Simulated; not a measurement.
All-electron atom: Po IV in [Xe] 4f12 5d10 6s1 6p4 (not the ground configuration).

Calculated with a radial shooting solver on a logarithmic mesh with Libxc functionals: Dirac Kohn-Sham, PBEsol, spin-unpolarised, spherical densities, finite nucleus; open shells fill j = l - 1/2 first; Fermi nuclear charge, rms radius 5.5628 fm.

Energy parts (eV):
part                       energy
total                  -604590.84
kinetic                 709523.14
electron-nucleus      -1529625.00
Hartree                 226326.51
exchange-correlation    -10815.50

Orbitals (lengths in bohr, moments of r in powers of bohr; r(90%) holds 90 % of the orbital's charge):
[
 {"orbital": "1s1/2", "occ.": "2", "eigenvalue (eV)": "-93079.92", "<1/r>": "105.1", "r(90%)": "0.0285", "<r>": "0.01555", "<r^2>": "0.0003359", "small-component weight": "1.03e-01"},
 {"orbital": "2s1/2", "occ.": "2", "eigenvalue (eV)": "-16851.66", "<1/r>": "26.10", "r(90%)": "0.102", "<r>": "0.06470", "<r^2>": "0.005023", "small-component weight": "2.39e-02"},
 {"orbital": "2p1/2", "occ.": "2", "eigenvalue (eV)": "-16210.49", "<1/r>": "26.07", "r(90%)": "0.0887", "<r>": "0.05293", "<r^2>": "0.003519", "small-component weight": "2.40e-02"},
 {"orbital": "2p3/2", "occ.": "4", "eigenvalue (eV)": "-13756.37", "<1/r>": "20.52", "r(90%)": "0.101", "<r>": "0.06210", "<r^2>": "0.004697", "small-component weight": "2.10e-02"},
 {"orbital": "3s1/2", "occ.": "2", "eigenvalue (eV)": "-4154.340", "<1/r>": "9.564", "r(90%)": "0.248", "<r>": "0.1682", "<r^2>": "0.03251", "small-component weight": "8.08e-03"},
 {"orbital": "3p1/2", "occ.": "2", "eigenvalue (eV)": "-3862.246", "<1/r>": "9.479", "r(90%)": "0.240", "<r>": "0.1587", "<r^2>": "0.02946", "small-component weight": "8.03e-03"},
 {"orbital": "3p3/2", "occ.": "4", "eigenvalue (eV)": "-3310.932", "<1/r>": "8.024", "r(90%)": "0.263", "<r>": "0.1754", "<r^2>": "0.03574", "small-component weight": "7.15e-03"},
 {"orbital": "3d3/2", "occ.": "4", "eigenvalue (eV)": "-2830.170", "<1/r>": "7.924", "r(90%)": "0.237", "<r>": "0.1521", "<r^2>": "0.02716", "small-component weight": "7.03e-03"},
 {"orbital": "3d5/2", "occ.": "6", "eigenvalue (eV)": "-2713.784", "<1/r>": "7.606", "r(90%)": "0.243", "<r>": "0.1572", "<r^2>": "0.02886", "small-component weight": "6.80e-03"},
 {"orbital": "4s1/2", "occ.": "2", "eigenvalue (eV)": "-1022.938", "<1/r>": "4.098", "r(90%)": "0.528", "<r>": "0.3683", "<r^2>": "0.1532", "small-component weight": "2.85e-03"},
 {"orbital": "4p1/2", "occ.": "2", "eigenvalue (eV)": "-894.9736", "<1/r>": "3.993", "r(90%)": "0.534", "<r>": "0.3683", "<r^2>": "0.1544", "small-component weight": "2.76e-03"},
 {"orbital": "4p3/2", "occ.": "4", "eigenvalue (eV)": "-755.8703", "<1/r>": "3.491", "r(90%)": "0.582", "<r>": "0.4023", "<r^2>": "0.1839", "small-component weight": "2.42e-03"},
 {"orbital": "4d3/2", "occ.": "4", "eigenvalue (eV)": "-547.1931", "<1/r>": "3.306", "r(90%)": "0.599", "<r>": "0.4035", "<r^2>": "0.1877", "small-component weight": "2.22e-03"},
 {"orbital": "4d5/2", "occ.": "6", "eigenvalue (eV)": "-520.9711", "<1/r>": "3.195", "r(90%)": "0.614", "<r>": "0.4141", "<r^2>": "0.1975", "small-component weight": "2.14e-03"},
 {"orbital": "4f5/2", "occ.": "6", "eigenvalue (eV)": "-250.2100", "<1/r>": "2.898", "r(90%)": "0.648", "<r>": "0.4141", "<r^2>": "0.2026", "small-component weight": "1.80e-03"},
 {"orbital": "4f7/2", "occ.": "6", "eigenvalue (eV)": "-243.9010", "<1/r>": "2.857", "r(90%)": "0.656", "<r>": "0.4196", "<r^2>": "0.2079", "small-component weight": "1.77e-03"},
 {"orbital": "5s1/2", "occ.": "2", "eigenvalue (eV)": "-224.5679", "<1/r>": "1.774", "r(90%)": "1.12", "<r>": "0.7896", "<r^2>": "0.6975", "small-component weight": "8.46e-04"},
 {"orbital": "5p1/2", "occ.": "2", "eigenvalue (eV)": "-177.9271", "<1/r>": "1.663", "r(90%)": "1.19", "<r>": "0.8316", "<r^2>": "0.7775", "small-component weight": "7.63e-04"},
 {"orbital": "5p3/2", "occ.": "4", "eigenvalue (eV)": "-148.1133", "<1/r>": "1.477", "r(90%)": "1.30", "<r>": "0.9115", "<r^2>": "0.9338", "small-component weight": "6.51e-04"},
 {"orbital": "5d3/2", "occ.": "4", "eigenvalue (eV)": "-80.2848", "<1/r>": "1.240", "r(90%)": "1.57", "<r>": "1.065", "<r^2>": "1.295", "small-component weight": "4.77e-04"},
 {"orbital": "5d5/2", "occ.": "6", "eigenvalue (eV)": "-76.0999", "<1/r>": "1.199", "r(90%)": "1.61", "<r>": "1.097", "<r^2>": "1.372", "small-component weight": "4.53e-04"},
 {"orbital": "6s1/2", "occ.": "1", "eigenvalue (eV)": "-50.3124", "<1/r>": "0.7232", "r(90%)": "2.57", "<r>": "1.807", "<r^2>": "3.640", "small-component weight": "1.85e-04"},
 {"orbital": "6p1/2", "occ.": "2", "eigenvalue (eV)": "-38.0509", "<1/r>": "0.6351", "r(90%)": "2.91", "<r>": "2.035", "<r^2>": "4.630", "small-component weight": "1.45e-04"},
 {"orbital": "6p3/2", "occ.": "2", "eigenvalue (eV)": "-33.4993", "<1/r>": "0.5714", "r(90%)": "3.19", "<r>": "2.232", "<r^2>": "5.563", "small-component weight": "1.22e-04"}
]

The highest occupied level is 6p3/2 at -33.499 eV. The electron density at the nucleus is 3.212e+06 e/bohr^3.

The run behind this took 0.18 s on one thread (processor not recorded).
